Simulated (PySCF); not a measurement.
C₂H₁₀FNSi₂, SMILES FC[SiH2]NC[SiH3].

Geometry: B3LYP-D3(BJ)/def2-SVP. This is a generated structure with no PubChem entry under its InChIKey; it may be hypothetical. Other conformers were not sampled.

Two levels are set side by side: PBE/def2-TZVP (PySCF) and B3LYP/def2-TZVP (PySCF). Same geometry, gas phase. Differences are taken from unrounded values.

```csv
quantity,B3LYP
orbital gap (eV),6.59
highest occupied level (eV),-6.55
lowest empty level (eV),0.03
dipole moment (D),1.12
mean polarisability (bohr³),87.6
```

Problem. What does PBE give, and how far is it from B3LYP? (An estimate is asked for; the answer gives what the named calculation found.)

Solution. 
```json
[
 {"quantity": "orbital gap (eV)", "PBE": "4.89", "PBE minus B3LYP": "-1.70"},
 {"quantity": "highest occupied level (eV)", "PBE": "-5.46", "PBE minus B3LYP": "1.10"},
 {"quantity": "lowest empty level (eV)", "PBE": "-0.57", "PBE minus B3LYP": "-0.60"},
 {"quantity": "dipole moment (D)", "PBE": "0.99", "PBE minus B3LYP": "-0.13"},
 {"quantity": "mean polarisability (bohr³)", "PBE": "91.5", "PBE minus B3LYP": "4.0"}
]
```

Without exact exchange PBE keeps part of each electron's self-repulsion, which lifts occupied levels and narrows the gap. PBE's more diffuse valence density responds more strongly to a field. Differences between two approximate levels are no errors against the true value.

Rough cost on one machine, each run with all the roots and properties that it gave: B3LYP against PBE within a factor of 2.
